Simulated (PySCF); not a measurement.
## EPR parameters of [C8H9F]+

Species: C8H9F (charge +1 and doublet state).
Geometry (PBE0-D3(BJ)/def2-SVP, Å), atoms numbered from 1 in this order:
```
atom  x, y, z in Å
C1     2.5697    0.3717    0.4876
C2     1.6030   -0.1779   -0.5394
C3     0.1556   -0.1202   -0.2521
C4    -0.7638   -0.6359   -1.2334
C5    -2.1145   -0.5981   -1.0285
C6    -2.5876   -0.0350    0.1831
F7    -3.8599    0.0179    0.3895
C8    -1.7161    0.4767    1.1825
C9    -0.3656    0.4311    0.9600
H10    2.4078    1.4445    0.6711
H11    3.6001    0.2561    0.1262
H12    2.4992   -0.1630    1.4465
H13    1.8324   -1.2384   -0.7827
H14    1.7444    0.3113   -1.5279
H15   -0.3623   -1.0609   -2.1571
H16   -2.8348   -0.9794   -1.7555
H17   -2.1486    0.8922    2.0956
H18    0.3236    0.8200    1.7110
```

The hyperfine couplings belong to this conformer and change with its torsions.

The species is `CCC1=CC=C(F)[CH][CH+]1` [radical] (charge +1).

Method: UKS B3LYP, IGLO-III on C F, pcH-1 on H, non-relativistic, mean-field spin-orbit, GIAO in PySCF. One conformer (not necessarily the lowest) at the PBE0-D3(BJ)/def2-SVP geometry, without solvent, vibrations or thermal averaging. No stability test was run, so a lower SCF solution isn't excluded.

| Item | Value |
| --- | --- |
| g1, g2, g3 | 2.00211, 2.00348, 2.00424 |
| g_iso | 2.00328 |
| Form of g | rhombic: the two nearest values differ by 36 % of g3 − g1 |
| ⟨S²⟩ | 0.7584 (exact 0.7500) |
| α and β electrons | 33, 32 |
| HOMO–LUMO gap, α and β orbitals | 5.86, 2.64 eV |
| Basis functions | 405 |

Hyperfine couplings atom by atom, in mT; T1 to T3 are the principal values of the dipolar part (MHz turned into mT with g_iso):

| atom | isotope | a_iso | T1 | T2 | T3 | Mulliken spin population |
| --- | --- | --- | --- | --- | --- | --- |
| C1 | 13C | -0.04 | -0.01 | -0.01 | 0.03 | 0.00 |
| C2 | 13C | -0.48 | -0.18 | -0.11 | 0.29 | -0.01 |
| C3 | 13C | 0.86 | -1.11 | -1.09 | 2.20 | 0.39 |
| C4 | 13C | -0.13 | -0.28 | -0.24 | 0.52 | 0.06 |
| C5 | 13C | -0.35 | -0.06 | -0.04 | 0.10 | -0.01 |
| C6 | 13C | 0.75 | -1.08 | -1.07 | 2.16 | 0.36 |
| F7 | 19F | 2.98 | -6.58 | -6.36 | 12.94 | 0.07 |
| C8 | 13C | -0.16 | -0.24 | -0.21 | 0.45 | 0.05 |
| C9 | 13C | -0.31 | -0.14 | -0.11 | 0.25 | 0.02 |
| H10 | 1H | 0.20 | -0.06 | -0.04 | 0.10 | 0.00 |
| H11 | 1H | -0.04 | -0.04 | -0.04 | 0.08 | 0.00 |
| H12 | 1H | 0.20 | -0.06 | -0.04 | 0.10 | 0.00 |
| H13 | 1H | 3.98 | -0.18 | -0.05 | 0.24 | 0.04 |
| H14 | 1H | 3.95 | -0.18 | -0.05 | 0.24 | 0.04 |
| H15 | 1H | -0.26 | -0.17 | -0.10 | 0.28 | 0.00 |
| H16 | 1H | -0.09 | -0.10 | -0.09 | 0.19 | 0.00 |
| H17 | 1H | -0.24 | -0.16 | -0.10 | 0.27 | 0.00 |
| H18 | 1H | -0.16 | -0.13 | -0.10 | 0.23 | 0.00 |

Largest spin populations (Mulliken): C3 (+0.39), C6 (+0.36), F7 (+0.07) and C4 (+0.06).

C8, the radical centre as drawn in `CCC1=CC=C(F)[CH][CH+]1`, holds a spin population of +0.05 out of 1.

Axes: g2 points within 3° of the C2–C3 bond.

Under fast tumbling the dipolar parts average out, and these isotropic splittings remain: 2 × 1H (H13/H14, I = 1/2, 3 lines) with 3.96 mT, 1 × 19F (F7, I = 1/2, 2 lines) with 2.98 mT, 2 × 1H (H15/H18, I = 1/2, 3 lines) with 0.21 mT, 2 × 1H (H16/H17, I = 1/2, 3 lines) with 0.16 mT and 3 × 1H (H10/H11/H12, I = 1/2, 4 lines) with 0.12 mT.

Nuclei that the bonding pattern makes equivalent are averaged, as if the motion that swaps them (rotation, inversion, ring flip) were fast. The three 1H nuclei of mean +3.3 MHz run from -1.2 to 5.6 MHz in the frozen geometry.

The 13C coupling of C3 (24.2 MHz) shows only in satellite lines or after enrichment, since that isotope makes up about 1.07 % of natural carbon.

The spin density at the nucleus, in bohr⁻³, is negative for C2 (-0.0120), C5/C8 (-0.0064) and C4/C9 (-0.0054), for instance. A restricted open-shell determinant has no negative spin density anywhere; here it arises because α and β orbitals differ (spin polarisation).

The PySCF run behind this (18 atoms in its input) took 2.7 min of wall time on one thread (processor not recorded).
